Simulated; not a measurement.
The numbers below are computed, except where a source is named.
Po XLIV, 41 electrons, occupied as [Kr] 4d5 (the NIST ground configuration). Level of theory: scalar-relativistic Kohn-Sham, PBEsol, spin-polarised, spherical densities, finite nucleus; open shells are filled with parallel spins first (spin-orbit coupling, left out, can overturn this in heavy ions); Fermi nuclear charge, rms radius 5.5628 fm (a radial shooting solver on a logarithmic mesh with Libxc functionals).

Unscreened Slater integrals over Kohn-Sham orbitals (eV). They are taken over the spin-up orbitals.

integral    value
F0(4d,4d)  69.028
F2(4d,4d)  35.168
F4(4d,4d)  23.983
F0(4d,4p)  68.790
F2(4d,4p)  35.210
G1(4d,4p)  43.674
G3(4d,4p)  28.037
F0(4d,4s)  70.119
G2(4d,4s)  34.956
F0(4d,3d)  88.398
F2(4d,3d)  26.265
F4(4d,3d)  13.232
G0(4d,3d)  8.2877
G2(4d,3d)  10.641
G4(4d,3d)  8.4128
F0(4p,4p)  68.756
F2(4p,4p)  35.780
F0(4p,4s)  70.042
G1(4p,4s)  47.167
F0(4p,3d)  87.182
F2(4p,3d)  25.027
G1(4p,3d)  8.0660
G3(4p,3d)  8.1753
F0(4s,4s)  71.463
F0(4s,3d)  89.579
G2(4s,3d)  8.5269
F0(3d,3d)  161.10
F2(3d,3d)  82.419
F4(3d,3d)  53.105

Derived for the open shells (J is the average intra-shell exchange parameter used in DFT+U). 4d: Racah B = F2/49 - 5 F4/441 = 0.4458 eV, C = 35 F4/441 = 1.903 eV, C/B = 4.27, F4/F2 = 0.682, J = (F2 + F4)/14 = 4.225 eV.

Timing: the run behind this took 0.18 s (wall time) on one thread (processor not recorded).
